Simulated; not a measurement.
## Loss of H2: C2H8Sn → C2H6Sn + H2

Species: C2H8Sn `C[CH2][SnH3]`, singlet; C2H6Sn `C=[CH][SnH3]`, singlet; H2 (hydrogen), singlet. 

Shapes, held fixed at every level: PBE0-D4/def2-TZVP. Programs: an electronic-structure code. The zero-point and thermal change to 298 K, harmonic and unscaled (PBE0-D4/def2-TZVP), is -27.1 kJ/mol.

| level | kind | ΔH(298 K) (kJ/mol) | less CCSD(T)/def2-TZVPP | core time (sum over the molecules) |
| --- | --- | --- | --- | --- |
| B3LYP-D4/def2-TZVPP | global hybrid | +128.0 | -2.9 | 16 s |
| PBE0-D4/def2-TZVPP | global hybrid | +150.6 | +19.7 | 9.9 s |
| wB97M-V/def2-TZVPP | range-separated hybrid | +136.6 | +5.7 | 40 s |
| wB97X-V/def2-TZVPP | range-separated hybrid | +144.5 | +13.6 | 31 s |
| MP2/def2-SVP | perturbation theory | +145.2 | +14.3 | – |
| CCSD(T)/def2-SVP | coupled cluster or CI | +137.6 | +6.7 | 16 s |
| CCSD/def2-SVP | coupled cluster or CI | +141.7 | +10.8 | – |
| CCSD(T)/def2-TZVPP | coupled cluster or CI | +130.9 | 0.0 | 5.8 min |

The highest level, CCSD(T)/def2-TZVPP, gives ΔH(298 K) = +130.9 kJ/mol; the levels span +128.0 to +150.6. The column of differences is taken from that level and isn't an error. No measured value is set beside it here. For atoms past krypton def2 sets carry core potentials with scalar relativity. Correlated rows may include outer-core shells of Sn, which these sets cover unevenly. Core time is wall time times threads, on shared x86 and Arm servers, and rough.

Run times: 21 timed runs behind this (inputs of 2 to 11 atoms) took 0.05 to 83 s of wall time each (median 2.6 s), on 2 to 4 threads of Arm Neoverse V2 (where recorded). For example: PBE0-D4/def2-TZVPP single point (3 runs), 0.05 to 1.6 s each; PBE0-D4/def2-TZVP vibrational analysis (3 runs), 0.15 to 83 s each. Each time covers all that its run computed. Some hosts were shared, and the program was a development build.
